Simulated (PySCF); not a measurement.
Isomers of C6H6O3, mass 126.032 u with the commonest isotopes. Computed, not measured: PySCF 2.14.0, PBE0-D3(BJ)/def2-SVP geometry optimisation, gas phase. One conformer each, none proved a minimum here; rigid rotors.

**Question.** Order these by rotational constant B, smallest first.
A. `[CH3:1][O:2][C:3](=[O:4])[c:5]1[cH:6][cH:7][o:8][cH:9]1` with C1–O2–C3–O4 0°, O2–C3–C5–C6 0°
B. `[CH3:1][O:2][C:3](=[O:4])[c:5]1[cH:6][cH:7][cH:8][o:9]1` with C1–O2–C3–O4 -1°, O2–C3–C5–C6 -179°
C. `[CH3:1][O:2][c:3]1[cH:4][cH:5][o:6][c:7](=[O:8])[cH:9]1` with C1–O2–C3–C4 180°

**Answer.** A (1034 MHz), B (1095 MHz), C (1301 MHz).

**Question.** Order these by rotational constant C, largest first.
A. `[CH3:1][O:2][c:3]1[cH:4][cH:5][o:6][c:7](=[O:8])[cH:9]1` with C1–O2–C3–C4 180°
B. `[CH3:1][O:2][C:3](=[O:4])[c:5]1[cH:6][cH:7][cH:8][o:9]1` with C1–O2–C3–O4 -1°, O2–C3–C5–C6 -179°
C. `[CH3:1][O:2][C:3](=[O:4])[c:5]1[cH:6][cH:7][o:8][cH:9]1` with C1–O2–C3–O4 0°, O2–C3–C5–C6 0°

**Answer.** A (924.0 MHz), B (889.0 MHz), C (852.2 MHz).

**Question.** Order these by radius of gyration √(Σ m r²/M), largest first.
A. `[CH3:1][O:2][C:3](=[O:4])[c:5]1[cH:6][cH:7][o:8][cH:9]1` with C1–O2–C3–O4 0°, O2–C3–C5–C6 0° (methyl furan-3-carboxylate)
B. `[CH3:1][O:2][c:3]1[cH:4][cH:5][o:6][c:7](=[O:8])[cH:9]1` with C1–O2–C3–C4 180°
C. `[CH3:1][O:2][C:3](=[O:4])[c:5]1[cH:6][cH:7][cH:8][o:9]1` with C1–O2–C3–O4 -1°, O2–C3–C5–C6 -179°

**Answer.** A (2.172 Å), C (2.127 Å), B (2.086 Å).

```csv
SMILES,point group,Ia (u·Å²),Ib (u·Å²),Ic (u·Å²),κ,μa (D),μb (D),μc (D)
COC(=O)c1ccoc1,Cs,107.51,488.76,593.06,-0.91,0.15,1.96,0.01
COC(=O)c1ccco1,–,110.18,461.50,568.45,-0.89,1.06,1.37,0.04
COc1ccoc(=O)c1,Cs,161.71,388.52,546.98,-0.66,4.30,1.93,0.01
```

Run times: 3 timed runs behind this (PBE0-D3(BJ)/def2-SVP geometry optimisation; inputs of 15 atoms) took 49 s to 4 min of wall time each, on one thread of Arm Neoverse V2 (where recorded). Some hosts were shared, so the times are rough.
